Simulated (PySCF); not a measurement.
The aim was a calculation of Br₂Sn, triplet, at a GFN2-xTB geometry (such geometries of metal compounds can be far from the true shape) (the spin is typed, not shown lowest) (core potentials on Sn) with WB97X/def2-SVP in PySCF.

Here is a job for PySCF.
```python
from pyscf import gto, scf, dft

mol = gto.Mole()
mol.atom = '''
Sn
Br 1 2.701238
Br 1 2.701238 2 73.845438
'''
mol.basis = 'def2-svp'
mol.ecp = {'Sn': 'def2-svp'}
mol.charge = 1
mol.spin = 2
mol.verbose = 4
mol.build()

mf = dft.UKS(mol)
mf.xc = 'wb97x'
mf.kernel()
```

Output, abridged:

```
Traceback (most recent call last):
  File "input.py", line 14, in <module>
  File "site-packages/pyscf/gto/mole.py", line 2604, in build
  File "site-packages/pyscf/gto/mole.py", line 2392, in nelec
RuntimeError: Electron number 91 and spin 2 are not consistent
Note mol.spin = 2S = Nalpha - Nbeta, not 2S+1
```

Problem. Why isn't this the intended calculation, and what should change?

Solution. The charge was typed as 1. The program stops before any SCF cycle: `RuntimeError: Electron number 91 and spin 2 are not consistent`. Mend: charge=0.
```diff
 mol.ecp = {'Sn': 'def2-svp'}
-mol.charge = 1
+mol.charge = 0
 mol.spin = 2
```
The mended run converges to -5362.08688 Eh.
